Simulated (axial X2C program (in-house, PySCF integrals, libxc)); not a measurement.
**ZnAt⁺: from the spin-free to the two-component result in a model world with the speed of light multiplied by 2**

All values were computed with an axial X2C code built on PySCF integrals. Spin-free means the one-electron spin-free X2C Hamiltonian; two-component (2c) means X2C with spin–orbit coupling and atomic mean-field two-electron Coulomb and Gaunt terms, so the difference of the two also holds small scalar two-electron terms; the speed of light was multiplied by 2, so these are model numbers, not those of the real molecule. Basis: At dyall-v2z [9s11p9d5f], Zn dyall-v2z [7s7p4d2f] (cores contracted in-house); Gaussian nuclei, density fitting, unrestricted open shells. Masses: At 209.987 u, Zn 63.929 u.

Spin-free state: M_S = 0, Λ = 0 (closed shell); fragments At + Zn+.

```json
{"level": "PBE0", "Re (Å)": "2.481", "ωe (cm⁻¹)": "245.5", "De (eV)": "2.242", "μ (D)": "7.67"}
{"level": "HF", "Re (Å)": "2.517", "ωe (cm⁻¹)": "246.1", "De (eV)": "0.956", "μ (D)": "9.61"}
{"level": "MP2", "Re (Å)": "2.468", "ωe (cm⁻¹)": "254.7", "De (eV)": "2.042", "μ (D)": "n/a"}
{"level": "TPSSh", "Re (Å)": "2.480", "ωe (cm⁻¹)": "243.4", "De (eV)": "2.326", "μ (D)": "7.55"}
{"level": "B3LYP", "Re (Å)": "2.509", "ωe (cm⁻¹)": "231.6", "De (eV)": "2.171", "μ (D)": "7.24"}
```

Correlated methods: 18 electrons correlated (number of frozen shells: At 5 s, 4 p, 3 d, 1 f; Zn 3 s, 2 p), 162 virtual spin orbitals or spinors in MP2.

Dipoles are positive if Zn is the positive end and refer to the centre of mass.

Two-component determinant lowest at the distance of the search:

Ω = 0 (closed shell); fragments At + Zn+.

```csv
level,Re (Å),ωe (cm⁻¹),De (eV),μ (D)
PBE0,2.491,237.8,2.091,7.55
HF,2.523,242.1,0.786,9.52
MP2,2.474,249.8,1.887,n/a
TPSSh,2.489,236.2,2.197,7.44
B3LYP,2.523,220.2,2.031,7.07
```

From the two tables, how do the constants change at the MP2 level (2c against spin-free)?

At the MP2 level Re rises by 0.006 Å and ωe goes down by 4.9 cm⁻¹; De changes by -0.155 eV.

One determinant describes the state; a PBE0 search over occupations chose it and may have missed a lower one. Closed shells are restricted here (equal orbitals for both partners); the stretched side of such a curve lies too high. Dissociation energies refer to the lowest single-determinant-based atoms at the same level and basis. Without a current term, density functionals place determinants with orbital angular momentum somewhat too high.

Cost: 10 timed runs behind this (inputs of 2 atoms) took 4.1 to 15 s of wall time each (median 9.4 s), on one thread of Arm Neoverse N1. The hosts were shared, so the times are rough.
